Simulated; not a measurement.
The cluster B4C⁺. Charge 1, multiplicity 4. Geometry PBE0-D4/def2-SVP; atoms count from 1.

```xyz
5

B     0.7975   -0.7870   -1.1857
B    -0.9798    0.1098    0.7038
B     0.4100    1.3490    0.9311
B    -0.6150   -0.9220   -0.4289
C     0.3873    0.2501   -0.0204
```

At PBE0-D4/def2-TZVP a doublet of charge 1 lies 1.83 eV below the quartet, each at its own geometry. The structure comes from a short search, and lower isomers may exist.

Q: Estimate the Mulliken populations from the PBE0/def2-TZVP orbitals of the program.

A: 
```tsv
atom	charge (e)	spin (α − β)
B1	0.30	1.03
B2	0.19	0.81
B3	0.27	1.09
B4	0.13	0.02
C5	0.11	0.05
```
Mulliken values and Mayer orders depend strongly on the basis.

Q: Where does the spin sit?

A: Summed by element: B 2.95, C 0.05, of 3 unpaired in all. Largest on single atoms: B3 1.09, B1 1.03, B2 0.81.

Q: And the Mayer bond orders between bonded heavy atoms (over 0.3)?

A: B1–B4 1.08 (1.61 Å); B1–C5 0.81 (1.61 Å); B2–B3 0.65 (1.88 Å); B2–B4 1.17 (1.58 Å); B2–C5 0.87 (1.55 Å); B3–C5 1.27 (1.45 Å); B4–C5 0.73 (1.60 Å).
